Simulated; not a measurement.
Kinetic energies: the exact non-interacting value of the Kohn-Sham orbitals and orbital-free approximations, in hartree. Species: Am [Rn] 5f7 7s2; Ag [Kr] 4d10 5s1; Pm14+ [Kr] 4d10 5s1; C3+ [He] 2s1. All-electron calculation, non-relativistic Kohn-Sham, r2SCAN, spin-polarised, spherical densities, point nucleus; meta-GGA in the generalised Kohn-Sham scheme. Program: a radial shooting solver on a logarithmic mesh with Libxc functionals. Every spin shell is full or empty, so the densities are truly spherical. Functionals are evaluated on that one density, not self-consistently.

[
 {"functional": "exact", "Am": "27695.5", "Ag": "5197.89", "Pm14+": "9598.14", "C3+": "34.7240"},
 {"functional": "Thomas-Fermi", "Am": "26492", "Ag": "4918.5", "Pm14+": "9111.8", "C3+": "31.304"},
 {"functional": "TF + vW/9", "Am": "27520", "Ag": "5163.5", "Pm14+": "9530.8", "C3+": "34.954"},
 {"functional": "TF + vW/5", "Am": "28343", "Ag": "5359.5", "Pm14+": "9866.0", "C3+": "37.873"},
 {"functional": "revAPBEK", "Am": "27749", "Ag": "5215.0", "Pm14+": "9620.3", "C3+": "35.154"},
 {"functional": "Pearson", "Am": "27483", "Ag": "5150.1", "Pm14+": "9510.0", "C3+": "33.383"},
 {"functional": "LKT", "Am": "31834", "Ag": "6220.6", "Pm14+": "11323", "C3+": "54.195"},
 {"functional": "PG1", "Am": "30917", "Ag": "6002.4", "Pm14+": "10950", "C3+": "51.655"},
 {"functional": "DePristo-Kress", "Am": "27645", "Ag": "5194.5", "Pm14+": "9583.0", "C3+": "34.723"},
 {"functional": "Ernzerhof", "Am": "27573", "Ag": "5178.5", "Pm14+": "9555.8", "C3+": "35.931"}
]

Cost: 4 timed runs behind this took 0.07 to 0.84 s of wall time each, on one thread of Arm Neoverse V2. The hosts were shared, so the times are rough.
